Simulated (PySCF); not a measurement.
Method: PBE0-D3(BJ)/def2-TZVP (PySCF 2.14.0).

```python
import json, numpy as np
from pyscf import gto, dft
from fastk import lowrank_exchange
atoms = """
C     -0.954182     0.125632     0.229869
S      0.209730    -0.779388    -0.806645
S      1.959162     0.219755    -0.508529
H     -0.976308     1.179486    -0.044498
H     -0.708029     0.013711     1.285471
H     -1.934463    -0.318198     0.039528
H      2.404093    -0.440997     0.579653
"""
def scf(charge, spin, dm0=None):
    mol = gto.M(atom=atoms, basis='def2-tzvp', ecp={}, charge=charge, spin=spin, verbose=4, max_memory=1680)
    mf = dft.KS(mol, xc='pbe0').density_fit(auxbasis="def2-universal-jkfit")
    mf.disp = 'd3bj'
    mf.grids.level = 3
    mf.conv_tol = 1e-8
    mf.max_cycle = 60
    mf.kernel(dm0)
    if not mf.converged:
        mf = mf.newton().run(mf.mo_coeff, mf.mo_occ).undo_soscf()
    return mf
mf = scf(0, 0)
lowrank_exchange(mf)  # same exchange matrices as the stock routine, built faster for response steps
e, occ = np.ravel(mf.mo_energy), np.ravel(mf.mo_occ)
ev = 27.211386245988
occupied, empty = np.sort(e[occ > 0]) * ev, np.sort(e[occ == 0]) * ev
print("highest occupied levels (eV):", np.round(occupied[-6:], 3))
print("lowest empty levels (eV):", np.round(empty[:6], 3))
res = dict(converged=bool(mf.converged), energy=mf.e_tot, dispersion=float(mf.get_dispersion()) if mf.do_disp() else 0.0, nlc=bool(mf.do_nlc()), nao=mf.mol.nao, cycles=mf.cycles,
           occupied=occupied[-8:].tolist(), empty=empty[:8].tolist(), dipole=mf.dip_moment().tolist(), s2=float(mf.spin_square()[0]),
           mulliken=mf.mulliken_pop(verbose=3)[1].tolist(), meta_lowdin=mf.mulliken_meta(verbose=3)[1].tolist())
mf.grids = dft.gen_grid.Grids(mf.mol).set(level=1).build()  # coarser grid for the response steps
res["stable_to_uks"] = bool(mf.stability(internal=False, external=True, return_status=True)[3])
json.dump(res, open("result.json", "w"))
```

Output (fastk is a local helper that only speeds up exchange builds; the second block of atomic charges is the meta-Löwdin one):

```
nuclear repulsion = 150.173717780972
number of shells = 53
number of NR pGTOs = 204
number of NR cGTOs = 129
basis = def2-tzvp
ecp = {}

******** <class 'pyscf.df.df_jk.DFRKS'> ********
method = DFRKS
initial guess = minao
damping factor = 0
level_shift factor = 0
DIIS = <class 'pyscf.scf.diis.CDIIS'>
diis_start_cycle = 1
diis_space = 8
diis_damp = 0
SCF conv_tol = 1e-08
SCF conv_tol_grad = None
SCF max_cycles = 60
direct_scf = False
XC library pyscf.dft.libxc version 7.1.2
    S. Lehtola, C. Steigemann, M. J. T. Oliveira, and M. A. L. Marques,  SoftwareX 7, 1–5 (2018)
XC functionals = pbe0
    C. Adamo and V. Barone,  J. Chem. Phys. 110, 6158 (1999)
    M. Ernzerhof and G. E. Scuseria,  J. Chem. Phys. 110, 5029 (1999)
radial grids:
    Treutler-Ahlrichs [JCP 102, 346 (1995); DOI:10.1063/1.469408] (M4) radial grids

becke partition: Becke, JCP 88, 2547 (1988); DOI:10.1063/1.454033
grids dens level: 3
symmetrized grids: False
small_rho_cutoff = 0
Initial guess from minao.
tot grids = 91112
******** <class 'pyscf.df.df.DF'> ********
auxbasis = def2-universal-jkfit
Calc dispersion correction with DFTD3.
Parameters: xc=pbe0, version=d3bj, atm=False
init E= -836.762496985885
  HOMO = -0.270281159839932  LUMO = -0.0788646190624682  gap/eV = 5.20871
cycle= 1 E= -836.604475597226  delta_E= 0.158  |g|= 0.211  |ddm|= 1.99
  HOMO = -0.234863551107194  LUMO = -0.00242513876959904  gap/eV = 6.32497
cycle= 2 E= -836.608141480148  delta_E= -0.00367  |g|= 0.178  |ddm|= 0.365
  HOMO = -0.254225947128711  LUMO = -0.0176947201074356  gap/eV = 6.43634
cycle= 3 E= -836.616329950935  delta_E= -0.00819  |g|= 0.0404  |ddm|= 0.163
  HOMO = -0.25465261657201  LUMO = -0.0190405079959355  gap/eV = 6.41133
cycle= 4 E= -836.616708539514  delta_E= -0.000379  |g|= 0.0136  |ddm|= 0.0392
  HOMO = -0.25451419150159  LUMO = -0.017944591236521  gap/eV = 6.43739
cycle= 5 E= -836.616757257173  delta_E= -4.87e-05  |g|= 0.00318  |ddm|= 0.014
  HOMO = -0.254445506401175  LUMO = -0.018037523228891  gap/eV = 6.43299
cycle= 6 E= -836.61675960584  delta_E= -2.35e-06  |g|= 0.00106  |ddm|= 0.00351
  HOMO = -0.254505863334833  LUMO = -0.0180354759604668  gap/eV = 6.43469
cycle= 7 E= -836.616759900161  delta_E= -2.94e-07  |g|= 0.000192  |ddm|= 0.00101
  HOMO = -0.2544886620138  LUMO = -0.0180341090640788  gap/eV = 6.43426
cycle= 8 E= -836.616759910047  delta_E= -9.89e-09  |g|= 7.06e-05  |ddm|= 0.000225
  HOMO = -0.254502245968545  LUMO = -0.018039279028276  gap/eV = 6.43449
Extra cycle  E= -836.616759909112  delta_E= 9.36e-10  |g|= 9.16e-05  |ddm|= 0.000134
converged SCF energy = -836.616759909112
highest occupied levels (eV): [-12.327 -11.75  -10.756  -9.477  -7.36   -6.925]
lowest empty levels (eV): [-0.491  0.574  1.12   2.129  2.934  3.019]
Calc dispersion correction with DFTD3.
Parameters: xc=pbe0, version=d3bj, atm=False
Dipole moment(X, Y, Z, Debye): -0.88732,  0.27559,  1.56092
 ** Mulliken atomic charges  **
charge of    0C =     -0.33889
charge of    1S =     -0.05626
charge of    2S =     -0.19567
charge of    3H =      0.14951
charge of    4H =      0.13844
charge of    5H =      0.14061
charge of    6H =      0.16227
 ** Mulliken atomic charges  **
charge of    0C =     -0.42141
charge of    1S =      0.03443
charge of    2S =     -0.11136
charge of    3H =      0.13513
charge of    4H =      0.13049
charge of    5H =      0.14061
charge of    6H =      0.09211
tot grids = 27704
rhf_real2complex: lowest eigs of H = [0.16434586 0.17912388 0.22016176]
<class 'pyscf.df.df_jk.DFRKS'> wavefunction is stable in the real -> complex stability analysis
rhf_external: lowest eigs of H = [0.12651501 0.14099396 0.18827565]
<class 'pyscf.df.df_jk.DFRKS'> wavefunction is stable in the RHF/RKS -> UHF/UKS stability analysis
```

Cost: around 20 core-seconds (rough).
